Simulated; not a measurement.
mer-FeBr3(THF)3 (C12H24Br3FeO3). Total charge 0; quartet. Geometry r2SCAN-D4/def2-SVP; atoms count from 1.

```tsv
atom	x (Å)	y (Å)	z (Å)
Fe1	0.2398	0.3208	-0.8663
Br2	0.6343	-1.9658	-1.5711
Br3	-0.1505	2.5906	-0.1069
Br4	0.8252	1.1157	-3.0421
O5	-0.2723	-0.3652	0.9875
C6	-1.3839	0.1406	1.7755
C7	-1.5466	-0.8766	2.8922
C8	-0.1025	-1.3293	3.1178
C9	0.4135	-1.4334	1.6935
H10	-2.2482	0.2432	1.1041
H11	-1.1098	1.1416	2.1457
H12	-2.0173	-0.4398	3.7858
H13	-2.1652	-1.7281	2.5600
H14	0.4553	-0.5618	3.6817
H15	-0.0182	-2.2825	3.6612
H16	1.4936	-1.2731	1.5694
H17	0.1470	-2.3886	1.2129
O18	2.2955	0.3877	-0.0874
C19	2.7751	1.2911	0.9328
C20	4.2579	0.9825	1.0508
C21	4.6135	0.6699	-0.4039
C22	3.4096	-0.1403	-0.8579
H23	2.1881	1.1136	1.8485
H24	2.5910	2.3281	0.6044
H25	4.8276	1.8227	1.4761
H26	4.4247	0.0960	1.6875
H27	4.6874	1.6042	-0.9856
H28	5.5580	0.1175	-0.5206
H29	3.1648	-0.0370	-1.9248
H30	3.5056	-1.2134	-0.6190
O31	-1.9083	0.1464	-1.3452
C32	-2.6149	-1.0996	-1.5427
C33	-4.0114	-0.6848	-1.9724
C34	-3.7065	0.5559	-2.8147
C35	-2.6185	1.2352	-1.9979
H36	-2.5667	-1.6710	-0.6013
H37	-2.0967	-1.6820	-2.3239
H38	-4.5317	-1.4808	-2.5272
H39	-4.6283	-0.4150	-1.0969
H40	-3.3126	0.2576	-3.8013
H41	-4.5780	1.2083	-2.9757
H42	-1.8928	1.8077	-2.5933
H43	-3.0265	1.8910	-1.2093
```

Single mean-field runs in def2-TZVP are fitted with def2-universal-jkfit. The charge 0 quartet is spin-contaminated (final ⟨S²⟩ up to 4.01, 3.75 for a pure state). The name describes the doublet; other states may take another shape.

(1) Estimate the Mulliken populations of the heavy atoms from the PBE0/def2-TZVP orbitals of the program.

(2) Where does the spin sit?

(3) And the Mayer bond orders between heavy atoms (over 0.3)?

Answers

(1) 
```
atom  charge (e)  spin (α − β)  d electrons
 Fe1        0.47          3.30         6.33
 Br2       -0.38         -0.09            –
 Br3       -0.38         -0.09            –
 Br4       -0.30         -0.19            –
  O5       -0.19          0.00            –
  C6       -0.12          0.00            –
  C7       -0.17          0.00            –
  C8       -0.17          0.00            –
  C9       -0.13          0.00            –
 O18       -0.27          0.02            –
 C19       -0.10          0.01            –
 C20       -0.17          0.00            –
 C21       -0.17          0.00            –
 C22       -0.10          0.01            –
 O31       -0.28          0.02            –
 C32       -0.10          0.01            –
 C33       -0.18          0.00            –
 C34       -0.17          0.00            –
 C35       -0.11          0.01            –
```
Mulliken values depend strongly on the basis.

(2) Summed by element: Fe 3.30, Br -0.38, O 0.03, C 0.03, H 0.01, of 3 unpaired in all. Largest on single atoms: Fe1 3.30, Br4 -0.19, Br2 -0.09.

(3) Fe1–Br2 0.81 (2.43 Å); Fe1–Br3 0.81 (2.43 Å); Fe1–Br4 0.83 (2.39 Å); Fe1–O5 0.34 (2.04 Å); O5–C6 0.88 (1.45 Å); O5–C9 0.87 (1.45 Å); C6–C7 1.02 (1.52 Å); C7–C8 1.00 (1.53 Å); C8–C9 1.02 (1.52 Å); O18–C19 0.89 (1.44 Å); O18–C22 0.88 (1.45 Å); C19–C20 1.03 (1.52 Å); C20–C21 1.00 (1.53 Å); C21–C22 1.02 (1.52 Å); O31–C32 0.89 (1.45 Å); O31–C35 0.88 (1.45 Å); C32–C33 1.03 (1.52 Å); C33–C34 1.00 (1.53 Å); C34–C35 1.02 (1.52 Å).
